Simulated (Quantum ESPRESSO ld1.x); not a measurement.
Input (ld1.x (Quantum ESPRESSO 7.5)):

```
 &input
    zed=86.0,
    iswitch=1,
    rel=1,
    dft='PW91',
    config='[Hg] 6p3',
    verbosity='high',
    prefix='ld1',
    max_out_wfc=37,
    file_charge='ld1.rho',
 /
```

Standard output:

```
     Program LD1 v.7.5 starts

     --------------------------- All-electron run ----------------------------

     scalar relativistic calculation

     atomic number is 86.00
     dft =PW91   lsd =0 sic =0 latt =0  beta=0.20 tr2=1.0E-14
     Exchange-correlation= PW91
                           (   1   4   2   2   0   0   0)
     mesh =2133 r(mesh) =  99.64887 a.u. xmin = -8.00 dx = 0.00800
     1 Ry =  13.60569312 eV, c = 137.03599908

     n l     nl                  e(Ry)          e(Ha)          e(eV)
     1 0     1S 1( 2.00)   -7253.739174252   -3626.869587126 -98692.1491991
     2 0     2S 1( 2.00)   -1322.775522195    -661.387761098 -17997.2778256
     2 1     2P 1( 6.00)   -1121.517862388    -560.758931194 -15259.0278676
     3 0     3S 1( 2.00)    -326.164842693    -163.082421346  -4437.6987572
     3 1     3P 1( 6.00)    -269.285162510    -134.642581255  -3663.8112837
     4 0     4S 1( 2.00)     -79.523590162     -39.761795081  -1081.9735638
     4 1     4P 1( 6.00)     -60.908500202     -30.454250101   -828.7023623
     3 2     3D 1(10.00)    -214.917449345    -107.458724673  -2924.1008626
     5 0     5S 1( 2.00)     -17.135357627      -8.567678813   -233.1384174
     5 1     5P 1( 6.00)     -11.699220325      -5.849610162   -159.1760015
     4 2     4D 1(10.00)     -40.498705984     -20.249352992   -551.0129655
     6 0     6S 1( 2.00)      -3.752879369      -1.876439685    -51.0605250
     5 2     5D 1(10.00)      -5.691006434      -2.845503217    -77.4300871
     4 3     4F 1(14.00)     -18.253958061      -9.126979030   -248.3577517
     6 1     6P 1( 3.00)      -2.548222776      -1.274111388    -34.6703371

     final scf error:  2.5E-15 reached in  38 iterations

     Etot =  -47112.725269 Ry,  -23556.362635 Ha, -641001.282204 eV

     Ekin =   54072.967058 Ry,   27036.483529 Ha,  735700.196038 eV
     Encl = -118055.358713 Ry,  -59027.679356 Ha,-1606224.982171 eV
     Eh   =   17710.808890 Ry,    8855.404445 Ha,  240967.830717 eV
     Exc  =    -841.142504 Ry,    -420.571252 Ha,  -11444.326788 eV

     normalization and overlap integrals

     s(1S/1S) =  1.000000  <r> =   0.0150  <r2> =    0.0003  r(max) =   0.0091
     s(1S/2S) = -0.045870
     s(1S/3S) = -0.020108
     s(1S/4S) = -0.010090
     s(1S/5S) = -0.004830
     s(1S/6S) = -0.002028
     s(2S/2S) =  1.000000  <r> =   0.0632  <r2> =    0.0047  r(max) =   0.0536
     s(2S/3S) = -0.013095
     s(2S/4S) = -0.006253
     s(2S/5S) = -0.002960
     s(2S/6S) = -0.001240
     s(2P/2P) =  1.000000  <r> =   0.0580  <r2> =    0.0041  r(max) =   0.0449
     s(2P/3P) = -0.010047
     s(2P/4P) = -0.004562
     s(2P/5P) = -0.002037
     s(2P/6P) = -0.000778
     s(3S/3S) =  1.000000  <r> =   0.1631  <r2> =    0.0304  r(max) =   0.1504
     s(3S/4S) = -0.004610
     s(3S/5S) = -0.002101
     s(3S/6S) = -0.000874
     s(3P/3P) =  1.000000  <r> =   0.1660  <r2> =    0.0320  r(max) =   0.1516
     s(3P/4P) = -0.003827
     s(3P/5P) = -0.001646
     s(3P/6P) = -0.000625
     s(4S/4S) =  1.000000  <r> =   0.3565  <r2> =    0.1434  r(max) =   0.3374
     s(4S/5S) = -0.001510
     s(4S/6S) = -0.000614
     s(4P/4P) =  1.000000  <r> =   0.3816  <r2> =    0.1654  r(max) =   0.3569
     s(4P/5P) = -0.001207
     s(4P/6P) = -0.000449
     s(3D/3D) =  1.000000  <r> =   0.1506  <r2> =    0.0265  r(max) =   0.1241
     s(3D/4D) = -0.002809
     s(3D/5D) = -0.001023
     s(5S/5S) =  1.000000  <r> =   0.7682  <r2> =    0.6600  r(max) =   0.7216
     s(5S/6S) = -0.000385
     s(5P/5P) =  1.000000  <r> =   0.8698  <r2> =    0.8502  r(max) =   0.8006
     s(5P/6P) = -0.000272
     s(4D/4D) =  1.000000  <r> =   0.3987  <r2> =    0.1832  r(max) =   0.3626
     s(4D/5D) = -0.000830
     s(6S/6S) =  1.000000  <r> =   1.7732  <r2> =    3.5073  r(max) =   1.6187
     s(5D/5D) =  1.000000  <r> =   1.0693  <r2> =    1.3059  r(max) =   0.9321
     s(4F/4F) =  1.000000  <r> =   0.4071  <r2> =    0.1962  r(max) =   0.3216
     s(6P/6P) =  1.000000  <r> =   2.1601  <r2> =    5.2190  r(max) =   1.9458

     ------------------------ End of All-electron run ------------------------
```

Run on one thread of a shared host, so times are rough (Intel(R) Xeon(R) Processor @ 2.60GHz): 0.75 s of CPU time, 0.78 s wall, 38 iterations on 2133 mesh points.
